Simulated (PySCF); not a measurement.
The PySCF input:
```python
from pyscf import gto, scf, dft

mol = gto.M(
    atom='''
C     0.02026430    0.75833993    0.00748046
C    -0.02026430   -0.75833993   -0.00748046
O     1.03960208    1.38537393    0.03158832
H    -0.97907997    1.22841153   -0.00597192
O    -1.03960208   -1.38537393   -0.03158832
H     0.97907997   -1.22841153    0.00597192
''',
    basis='def2-svp',
    verbose=4,
)

mf = dft.RKS(mol)
mf.xc = 'm06l'
mf.kernel()
```

Question: Give the HOMO energy at the level M06L/def2-SVP (PySCF).

Answer: -6.43 eV

Question: Give the number of basis functions at the level M06L/def2-SVP.

Answer: 66

Question: What is the computed HOMO-LUMO gap (M06L/def2-SVP)?

Answer: 2.52 eV

Question: Predict the Mulliken (on the basis functions themselves) charges in atom order from M06L/def2-SVP.

Answer: C1 0.17, C2 0.17, O3 -0.21, H4 0.04, O5 -0.21, H6 0.04

Question: Give the total energy at the level M06L/def2-SVP.

Answer: -227.6222 Eh

Question: What nuclear repulsion energy does M06L/def2-SVP give?

Answer: 102.2268 Eh
